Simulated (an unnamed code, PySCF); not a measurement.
Gas-phase reaction 2 R1 → 3 P1, each structure at its B3LYP-D3(BJ)/def2-SVP stationary point, reached from a drawn start (curvature not checked).
P1, H8O4Si4 (SMILES O1[SiH2]O[SiH2]O[SiH2]O[SiH2]1) (charge 0, multiplicity 1):
```json
[
 {"atom": "O", "x (Å)": "-0.7663", "y (Å)": "1.7493", "z (Å)": "-0.1863"},
 {"atom": "Si", "x (Å)": "-2.1296", "y (Å)": "0.8657", "z (Å)": "0.1288"},
 {"atom": "O", "x (Å)": "-1.7414", "y (Å)": "-0.7293", "z (Å)": "0.3388"},
 {"atom": "Si", "x (Å)": "-0.8341", "y (Å)": "-2.0334", "z (Å)": "-0.1229"},
 {"atom": "O", "x (Å)": "0.7664", "y (Å)": "-1.7496", "z (Å)": "0.1851"},
 {"atom": "Si", "x (Å)": "2.1298", "y (Å)": "-0.8658", "z (Å)": "-0.1287"},
 {"atom": "O", "x (Å)": "1.7418", "y (Å)": "0.7293", "z (Å)": "-0.3379"},
 {"atom": "Si", "x (Å)": "0.8339", "y (Å)": "2.0334", "z (Å)": "0.1226"},
 {"atom": "H", "x (Å)": "-2.7585", "y (Å)": "1.3451", "z (Å)": "1.3839"},
 {"atom": "H", "x (Å)": "-3.0394", "y (Å)": "1.0112", "z (Å)": "-1.0339"},
 {"atom": "H", "x (Å)": "-1.0212", "y (Å)": "-2.2738", "z (Å)": "-1.5794"},
 {"atom": "H", "x (Å)": "-1.2575", "y (Å)": "-3.1962", "z (Å)": "0.6882"},
 {"atom": "H", "x (Å)": "3.0390", "y (Å)": "-1.0119", "z (Å)": "1.0344"},
 {"atom": "H", "x (Å)": "2.7594", "y (Å)": "-1.3445", "z (Å)": "-1.3837"},
 {"atom": "H", "x (Å)": "1.2577", "y (Å)": "3.1960", "z (Å)": "-0.6887"},
 {"atom": "H", "x (Å)": "1.0200", "y (Å)": "2.2744", "z (Å)": "1.5792"}
]
```
R1, H12O6Si6 (SMILES O1[SiH2]O[SiH2]O[SiH2]O[SiH2]O[SiH2]O[SiH2]1) (charge 0, multiplicity 1):
```xyz
24

O     -2.2662    -1.1706    -0.9252
Si    -3.2008    -0.2645     0.1006
O     -2.2600     0.4136     1.2817
Si    -0.9545     1.4086     1.5055
O     -0.3950     1.9488     0.0466
Si     0.3754     1.7805    -1.4068
O      1.9578     1.3512    -1.1685
Si     3.0570     0.9704     0.0085
O      2.5670    -0.3775     0.8369
Si     1.6048    -1.7147     0.8605
O      0.2780    -1.4305    -0.0970
Si    -0.8984    -2.0794    -1.0728
H     -3.8524     0.7916    -0.7128
H     -4.1948    -1.1369     0.7709
H      0.1140     0.6611     2.2105
H     -1.3929     2.5861     2.2915
H     -0.2970     0.7390    -2.2187
H      0.3459     3.0949    -2.0913
H      4.3511     0.6947    -0.6597
H      3.1668     2.0807     0.9875
H      1.1685    -1.9578     2.2556
H      2.3527    -2.8804     0.3180
H     -1.1708    -3.4756    -0.6360
H     -0.4561    -2.0332    -2.4855
```

P less R. No zero-point or thermal terms.

Run with the unnamed code; PySCF for the D3/D4 terms. Each number belongs to the level named beside it.

Q: One of these levels gives -1.27 kcal/mol for the reaction energy. Name it.
A. PBE-D3(BJ)/def2-TZVPP
B. PBE/def2-TZVPP
C. HF/cc-pV(T+d)Z
D. B3LYP-D4/def2-TZVPP

A: B, PBE/def2-TZVPP. The others give -4.54 (HF/cc-pV(T+d)Z), 6.86 (PBE-D3(BJ)/def2-TZVPP), 9.53 (B3LYP-D4/def2-TZVPP)
